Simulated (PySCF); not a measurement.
Isomers of C7H13N3, mass 139.111 u with the commonest isotopes. Level of theory: PBE0/pcSseg-1 in PySCF (dipole) on a GFN2-xTB geometry, gas phase. One conformer each, none proved a minimum here; rigid rotors.

Problem. Order these by out-of-plane moment Σ m c² = (Ia + Ib − Ic)/2, largest first.
A. `[CH3:1][CH2:2][C:3]([CH3:4])([CH3:5])[n:6]1[cH:7][n:8][n:9][cH:10]1` with C1–C2–C3–C4 -62°, C2–C3–N6–C7 -123°
B. `[CH3:1][CH2:2][CH2:3][CH2:4][n:5]1[n:6][n:7][cH:8][c:9]1[CH3:10]` with C1–C2–C3–C4 178°, C2–C3–C4–N5 -179°, C3–C4–N5–N6 88°
C. `[CH3:1][C:2]([CH3:3])([CH3:4])[CH2:5][n:6]1[cH:7][n:8][n:9][cH:10]1` with C2–C5–N6–C7 88°
D. `[CH3:1][CH2:2][c:3]1[n:4][n:5][n:6]([CH2:7][CH3:8])[c:9]1[CH3:10]` with C1–C2–C3–N4 99°, N5–N6–C7–C8 -100°
E. `[CH3:1][CH2:2][CH2:3][n:4]1[cH:5][c:6]([CH2:7][CH3:8])[n:9][n:10]1` with C1–C2–C3–N4 -65°, C2–C3–N4–C5 95°, C5–C6–C7–C8 -85°
F. `[CH3:1][CH2:2][C:3]([CH3:4])([CH3:5])[n:6]1[cH:7][cH:8][n:9][n:10]1` with C1–C2–C3–C4 176°, C2–C3–N6–C7 59°

Solution. F (105.34 u·Å²), A (104.27 u·Å²), C (65.08 u·Å²), D (54.48 u·Å²), E (48.70 u·Å²), B (40.36 u·Å²).

Problem. Order these by rotational constant B, largest first.
A. `[CH3:1][C:2]([CH3:3])([CH3:4])[CH2:5][n:6]1[cH:7][n:8][n:9][cH:10]1` with C2–C5–N6–C7 88°
B. `[CH3:1][CH2:2][CH2:3][n:4]1[cH:5][c:6]([CH2:7][CH3:8])[n:9][n:10]1` with C1–C2–C3–N4 -65°, C2–C3–N4–C5 95°, C5–C6–C7–C8 -85°
C. `[CH3:1][CH2:2][c:3]1[n:4][n:5][n:6]([CH2:7][CH3:8])[c:9]1[CH3:10]` with C1–C2–C3–N4 99°, N5–N6–C7–C8 -100°
D. `[CH3:1][CH2:2][C:3]([CH3:4])([CH3:5])[n:6]1[cH:7][n:8][n:9][cH:10]1` with C1–C2–C3–C4 -62°, C2–C3–N6–C7 -123°
E. `[CH3:1][CH2:2][C:3]([CH3:4])([CH3:5])[n:6]1[cH:7][cH:8][n:9][n:10]1` with C1–C2–C3–C4 176°, C2–C3–N6–C7 59°
F. `[CH3:1][CH2:2][CH2:3][CH2:4][n:5]1[n:6][n:7][cH:8][c:9]1[CH3:10]` with C1–C2–C3–C4 178°, C2–C3–C4–N5 -179°, C3–C4–N5–N6 88°

Solution. E (1102 MHz), D (1068 MHz), C (907.3 MHz), A (856.3 MHz), B (798.0 MHz), F (679.0 MHz).

Problem. Order these by dipole moment, smallest first.
A. `[CH3:1][C:2]([CH3:3])([CH3:4])[CH2:5][n:6]1[cH:7][n:8][n:9][cH:10]1` with C2–C5–N6–C7 88°
B. `[CH3:1][CH2:2][c:3]1[n:4][n:5][n:6]([CH2:7][CH3:8])[c:9]1[CH3:10]` with C1–C2–C3–N4 99°, N5–N6–C7–C8 -100°
C. `[CH3:1][CH2:2][CH2:3][CH2:4][n:5]1[n:6][n:7][cH:8][c:9]1[CH3:10]` with C1–C2–C3–C4 178°, C2–C3–C4–N5 -179°, C3–C4–N5–N6 88°
D. `[CH3:1][CH2:2][CH2:3][n:4]1[cH:5][c:6]([CH2:7][CH3:8])[n:9][n:10]1` with C1–C2–C3–N4 -65°, C2–C3–N4–C5 95°, C5–C6–C7–C8 -85°
E. `[CH3:1][CH2:2][C:3]([CH3:4])([CH3:5])[n:6]1[cH:7][cH:8][n:9][n:10]1` with C1–C2–C3–C4 176°, C2–C3–N6–C7 59°
F. `[CH3:1][CH2:2][C:3]([CH3:4])([CH3:5])[n:6]1[cH:7][n:8][n:9][cH:10]1` with C1–C2–C3–C4 -62°, C2–C3–N6–C7 -123°

Solution. D (4.42 D), E (4.61 D), B (4.86 D), C (5.22 D), A (6.43 D), F (6.62 D).

```
          SMILES  point group  Ia (u·Å²)  Ib (u·Å²)  Ic (u·Å²)      κ  μa (D)  μb (D)  μc (D)
CC(C)(C)Cn1cnnc1           Cs     170.18     590.17     630.19  -0.95    6.15    0.00    1.89
    CCCCn1nncc1C           C1     183.56     744.34     847.18  -0.92    2.86    4.32    0.64
  CCc1nnn(CC)c1C           C1     209.19     556.99     657.21  -0.83    1.72    4.52    0.50
  CCCn1cc(CC)nn1           C1     200.47     633.28     736.35  -0.88    2.07    2.80    2.72
CCC(C)(C)n1ccnn1           C1     244.29     458.42     492.03  -0.86    3.34    0.09    3.18
CCC(C)(C)n1cnnc1           C1     243.65     473.02     508.14  -0.86    6.54    1.06    0.00
```

Time and hardware: 6 timed runs behind this (PBE0/pcSseg-1 NMR shielding; inputs of 23 atoms) needed 56 s to 2.7 min of wall time each (median 1.9 min), on one thread of Arm Neoverse V1 (where recorded). Some hosts were shared, so the times are rough.
